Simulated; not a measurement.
Program: an electronic-structure code.

The input (input.yaml):

```yaml
accuracy: low
crystal:
  lattice:
    - [7.293633, 0.0, 0.0]
    - [0.0, 7.293633, 0.0]
    - [0.0, 0.0, 7.293633]
  atoms:
    - { symbol: C, position: [0.30545092, 0.30034593, 0.74560941] }
    - { symbol: C, position: [0.36558958, 0.46352374, 0.85585654] }
    - { symbol: O, position: [0.24281371, 0.60498404, 0.82799624] }
    - { symbol: H, position: [0.25431301, 0.68370385, 0.93126115] }
    - { symbol: H, position: [0.37210241, 0.41743048, 1.00258906] }
    - { symbol: H, position: [0.50626926, 0.4918831, 0.79624298] }
    - { symbol: H, position: [0.4047095, 0.17340775, 0.78362293] }
    - { symbol: H, position: [0.15636528, 0.23043539, 0.76901351] }
    - { symbol: H, position: [0.28766274, 0.315452, 0.5897305] }
    - { symbol: C, position: [0.9809931, 0.93371987, 0.93190205] }
    - { symbol: C, position: [0.8299592, 0.86768241, 0.7974862] }
    - { symbol: O, position: [0.64154538, 0.8862547, 0.86190889] }
    - { symbol: H, position: [0.56870533, 0.96538694, 0.7823057] }
    - { symbol: H, position: [0.84865437, 0.95181883, 0.67058135] }
    - { symbol: H, position: [0.85133275, 0.7192271, 0.76545865] }
    - { symbol: H, position: [1.1261565, 0.91142122, 0.8806295] }
    - { symbol: H, position: [0.95631849, 1.07874463, 0.93853958] }
    - { symbol: H, position: [0.95966961, 0.85925773, 1.0677988] }
    - { symbol: C, position: [0.89064369, 0.46799945, 0.43106729] }
    - { symbol: C, position: [0.83129815, 0.33693382, 0.27257521] }
    - { symbol: O, position: [0.68136091, 0.19836244, 0.31268724] }
    - { symbol: H, position: [0.65896711, 0.15837876, 0.18996575] }
    - { symbol: H, position: [0.76563107, 0.43018863, 0.15689292] }
    - { symbol: H, position: [0.95647898, 0.26292808, 0.24783187] }
    - { symbol: H, position: [0.99228142, 0.56077105, 0.36593282] }
    - { symbol: H, position: [0.76737913, 0.52634388, 0.48150889] }
    - { symbol: H, position: [0.95666327, 0.38468622, 0.54081294] }
    - { symbol: C, position: [0.20575512, 0.86531036, 0.43653175] }
    - { symbol: C, position: [0.33774817, 0.89999176, 0.29144552] }
    - { symbol: O, position: [0.3752156, 0.76341406, 0.15433182] }
    - { symbol: H, position: [0.4777626, 0.82116396, 0.08060801] }
    - { symbol: H, position: [0.29487004, 1.02562128, 0.22846125] }
    - { symbol: H, position: [0.4718583, 0.92913232, 0.35175272] }
    - { symbol: H, position: [0.23823918, 0.96156201, 0.54539351] }
    - { symbol: H, position: [0.0587744, 0.88818785, 0.40676184] }
    - { symbol: H, position: [0.21374004, 0.72653957, 0.49006116] }
basis:
  ecutwfc: 420.0
kpoints:
  mp_grid: { grid: [1, 1, 1] }
hamiltonian:
  xc: pbe
  dispersion: d3bj
scf:
  occupations: { method: fermi_dirac, width: 0.02 }
  lower_state_search: "off"
  max_iter: 85
md:
  timestep: 0.5
  n_steps: 25
  ensemble: nve
  temperature: 500.0
  initial_velocities: maxwell_boltzmann
  seed: 245955
  dt: 0.5
```

Run as:

```bash
$ dft run input.yaml --threads 1 --pin off --max-ram 3072MiB --backend cpu --events-out ev --progress --plain --runs-dir out
```

Problem. Does this input run?

Solution. The input was rejected before any iteration.

```
Error: YAML parse error: error: line 62 column 3: unknown field `dt`, expected one of timestep, n_steps, ensemble, temperature, temperature_schedule, friction, pressure, stress_2d, fix_cell, beads, quantum_up_to, nose_hoover, initial_velocities, initial_site_velocities, seed, constraints, density_extrapolation, masses
  --> <input>:62:3
   |
60 |   initial_velocities: maxwell_boltzmann
61 |   seed: 245955
62 |   dt: 0.5
   |   ^ unknown field `dt`, expected one of timestep, n_steps, ensemble, temperature, temperature_schedule, friction, pressure, stress_2d, fix_cell, beads, quantum_up_to, nose_hoover, initial_velocities, initial_site_velocities, seed, constraints, density_extrapolation, masses
63 | checkpoint: { write: ck, compress: false, write_wavefunctions: fals…
```

Time and hardware: the PBE-D3(BJ) dynamics run behind this (36 atoms in its input) lasted 0.03 s of wall time on one thread of Intel Xeon Platinum 8375C (Ice Lake). The host was shared, so the time is rough. The program was a development build.
